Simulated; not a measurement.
Problem. The mean radii <r> (bohr) of the occupied orbitals of an atom or ion are listed with their occupations. All-electron calculation, Dirac Kohn-Sham, PBE, spin-unpolarised, spherical densities, finite nucleus; Fermi nuclear charge, rms radius of each element as measured or else 0.836 A^(1/3) + 0.57 fm. Program: a radial shooting solver on a logarithmic mesh with Libxc functionals.

| orbital | occ. | <r> |
|---|---|---|
| 1s1/2 | 2 | 0.01481 |
| 2s1/2 | 2 | 0.06149 |
| 2p1/2 | 2 | 0.05011 |
| 2p3/2 | 4 | 0.05967 |
| 3s1/2 | 2 | 0.1599 |
| 3p1/2 | 2 | 0.1506 |
| 3p3/2 | 4 | 0.1679 |
| 3d3/2 | 4 | 0.1453 |
| 3d5/2 | 6 | 0.1505 |
| 4s1/2 | 2 | 0.3501 |
| 4p1/2 | 2 | 0.3495 |
| 4p3/2 | 4 | 0.3849 |
| 4d3/2 | 4 | 0.3850 |
| 4d5/2 | 6 | 0.3959 |
| 4f5/2 | 6 | 0.3944 |
| 4f7/2 | 8 | 0.4001 |
| 5s1/2 | 2 | 0.7506 |
| 5p1/2 | 2 | 0.7889 |
| 5p3/2 | 4 | 0.8711 |
| 5d3/2 | 4 | 1.012 |
| 5d5/2 | 6 | 1.044 |
| 6s1/2 | 2 | 1.711 |
| 6p1/2 | 1.33333 | 1.926 |
| 6p3/2 | 2.66667 | 2.136 |

Name the element and its charge. Open shells, if any, are shared by 2j + 1.

Solution. Z = 87, francium, charge +3: Fr3+ in [Hg] 6p4. The 1s radius gives Z: for a bare nucleus <r> = (2 gamma + 1)/(2Z) with gamma = sqrt(1 - (Z/c)^2), 0.01463 bohr for Z = 87, and screening makes it slightly larger (0.01481 here). The occupations add up to 84, and the charge is Z minus that.

Timing: the calculation behind this needed 0.23 s of wall time on one thread (processor not recorded).
